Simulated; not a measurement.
Computed with an electronic-structure code on PBE0-D4/def2-TZVP structures; ΔE is electronic, products minus reactants. CCSD(T)/CBS is the MP2 limit (def2-TZVPP, def2-QZVPP) plus CCSD(T) − MP2 in def2-TZVPP, frozen cores. This one scheme is used for every species. DFT in def2-TZVPP. Elements past krypton have def2 core potentials. For I outer-core shells are correlated without core-valence functions, which leaves a few kJ/mol of doubt a bond. One conformer a species, not always the lowest.

Reaction (cleavage of the Al–B bond): `[CH3][Al]([Cl])[BH]O` + HI → `[CH3][Al]([Cl])[I]` + `BO`

```tsv
level	ΔE (eV)
PBE0-D4	-1.95
PBE	-1.85
```

Q: What does CCSD(T)/CBS give? (An estimate is asked.)

A: the program gave: -2.04 eV. The listed levels differ from it by 0.09, 0.19 eV.

Largest T1 diagnostic among the species: 0.014.

From PBE to PBE0 (25 % exact exchange), in def2-TZVPP and without D4, ΔE moves by −0.09 eV.

CCSD(T)/CBS has its own doubt, a few kJ/mol and more with outer-core shells, so smaller differences from it don't rank the levels.

Wall times of runs on species here (2 to 10 atoms): PBE0-D4/def2-TZVPP single point (4 runs), 0.35 to 3.7 s each; CCSD(T)/def2-TZVPP single point (4 runs), 0.8 to 97 s each. They ran on 2 to 4 threads of Arm Neoverse V1 (where recorded). Some hosts were shared, and the program was a development build.
